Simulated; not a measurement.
Reactions of B₂H₅NO, SMILES `BB(N)O`.

Program: an electronic-structure code. Geometries: PBE0-D4/def2-TZVP. ΔE: electronic, gas phase. CBS: MP2 limit from def2 TZ/QZ plus the TZ coupled-cluster correction, frozen cores. This one scheme is used for every species. DFT in def2-TZVPP. B3LYP here is the variant with VWN-RPA as its local correlation; programs differ in this. Open shells (•) are unrestricted, without spin–orbit coupling. For Br, Se outer-core shells are correlated without core-valence functions, which leaves a few kJ/mol of doubt a bond. Scalar relativity is left out up to krypton. One conformer a species, not always the lowest.

| reaction | B2PLYP (kJ/mol) | B3LYP-D4 (kJ/mol) | ωB97X-V (kJ/mol) | HF/CBS(def2) (kJ/mol) |
| --- | --- | --- | --- | --- |
| `BB(N)O` + SiH₄ → `BB(N)[SiH3]` + H₂O | 121 | 113 | 116 | 144 |
| `BB(N)O` + CH₃NH₂ → `NCB(N)O` + BH₃ | -34 | -34 | -36 | -33 |
| `BB(N)O` + `NCF` → `NB(O)NCF` + BH₃ | -101 | -101 | -100 | -112 |
| `BB(N)O` + `NBC1C=C1` → `NB(O)C1C=C1` + `BBN` | -2 | -4 | -3 | -3 |
| `BB(N)O` + `C[SiH2]N` → `BN[SiH2]C` + `NBO` | -184 | -182 | -177 | -180 |
| `BB(N)O` + H₂S → `BB(O)S` + NH₃ | 35 | 33 | 34 | 45 |
| `BB(N)O` + `CC(O)[SeH]` → `B[Se]C(C)O` + `NBO` | -151 | -148 | -141 | -134 |
| `BB(N)O` + `F[SiH2]N[SiH](F)F` → `NB(O)[SiH2]F` + `BN[SiH](F)F` | -72 | -75 | -71 | -55 |
| `BB(N)O` → `[BH2]`• + `N[B]O`• | 413 | 414 | 434 | 313 |
| `BB(N)O` + HBr → `BB(O)Br` + NH₃ | 7 | 7 | 9 | 12 |

Question: Give the CCSD(T)/CBS values in the same order. (Estimate.)

Answer: the program gave: 111, -36, -101, -1, -179, 32, -149, -67, 428, 4 kJ/mol.

Largest T1 diagnostic: 0.014, for `BB(N)[SiH3]`.

Wall-clock times of runs on species here (2 to 12 atoms): PBE0-D4/def2-TZVPP single point (27 runs), 0.2 to 5 s each; wB97X-V/def2-TZVPP single point (27 runs), 0.45 to 11 s each; PBE0-D4/def2-TZVP relaxation (27 runs), 0.6 s to 4 min each; PBE0-D4/def2-TZVP vibrational analysis (23 runs), 0.8 s to 3.8 min each. They ran on 2 to 4 threads of various AMD EPYC, Arm Neoverse and Intel Xeon processors (where recorded). Some hosts were shared with other jobs. The program was a development build.
